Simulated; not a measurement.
`C[S][ZnH]` + `[SiH3]CS` → `S[CH2][ZnH]` + `CS[SiH3]`  (redistribution)

Program: an electronic-structure code. Geometries: PBE0-D4/def2-TZVP. ΔE: electronic, gas phase. CBS: MP2 limit from def2 TZ/QZ plus the TZ coupled-cluster correction, frozen cores. Functionals use def2-TZVPP. Scalar relativity is left out up to krypton. One conformer a species, not always the lowest.

CCSD(T)/CBS gives +0.46 eV.

Another level gave +0.45 eV. Which?
A. revPBE-D4/def2-TZVPP
B. HF/def2-TZVPP
C. r2SCANh-D4/def2-TZVPP
D. BHLYP/def2-TZVPP

C. r2SCANh-D4 0.45, BHLYP 0.51, HF/def2-TZVPP 0.59, revPBE-D4 0.40 eV.

Largest T1 diagnostic among the species: 0.014.

From PBE to PBE0 (25 % exact exchange), in def2-TZVPP and without D4, ΔE moves by +0.04 eV. Leaving LDA and LC-ωPBE aside and taking each functional with its dispersion term where it has one, the values, not all of them listed here, spread over 0.11 eV, from revPBE-D4 to BHLYP-D4.

Wall-clock times of runs on species here: PBE0-D4/def2-TZVP vibrational analysis (4 runs), 39 s to 1.9 min each. They ran on 2 to 4 threads of Arm Neoverse V1 or Arm Neoverse V2. Shared hosts; development build.
